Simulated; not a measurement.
Values are calculated unless marked as measured or tabulated.
The rubidium ion Rb2+, 35 electrons, occupied as [Ar] 3d9 4s2 4p5 4d1 (not the ground configuration).

Level of theory: Dirac Kohn-Sham, PBE, spin-unpolarised, spherical densities, finite nucleus; open shells are shared between the two j in proportion to 2j + 1; Fermi nuclear charge, rms radius 4.2036 fm (a radial shooting solver on a logarithmic mesh with Libxc functionals).

Energy parts (hartree):
part                       energy
total                 -2975.87367
kinetic                3060.94379
electron-nucleus      -7141.04264
Hartree                1203.49684
exchange-correlation    -99.27166

Orbitals (lengths in bohr, moments of r in powers of bohr; r(max) is where P^2 peaks):
orbital	occ.	eigenvalue (hartree)	<r^4>	<r>	r(max)
1s1/2	2	-553.8428	0.00001235	0.04029	0.02628
2s1/2	2	-75.39162	0.002395	0.1775	0.1497
2p1/2	2	-68.52880	0.001630	0.1522	0.1173
2p3/2	4	-66.29533	0.001779	0.1563	0.1207
3s1/2	2	-12.36624	0.1353	0.5060	0.4492
3p1/2	2	-9.90659	0.1479	0.5057	0.4382
3p3/2	4	-9.56239	0.1595	0.5157	0.4468
3d3/2	3.6	-5.27140	0.2005	0.5088	0.3869
3d5/2	5.4	-5.21160	0.2057	0.5123	0.3894
4s1/2	2	-2.06022	6.822	1.366	1.211
4p1/2	1.66667	-1.43710	11.44	1.530	1.322
4p3/2	3.33333	-1.39546	12.31	1.559	1.346
4d3/2	0.4	-0.55285	71.81	2.309	1.819
4d5/2	0.6	-0.54945	73.38	2.322	1.830
5s1/2	0	-0.52670	274.6	3.505	3.181
5p1/2	0	-0.39376	531.2	4.128	3.750
5p3/2	0	-0.38778	558.8	4.183	3.807

The highest occupied level is 4d5/2 at -14.951 eV. The electron density at the nucleus is 5.498e+04 e/bohr^3.

Timing: the run behind this took 0.17 s of wall time on one thread (processor not recorded).
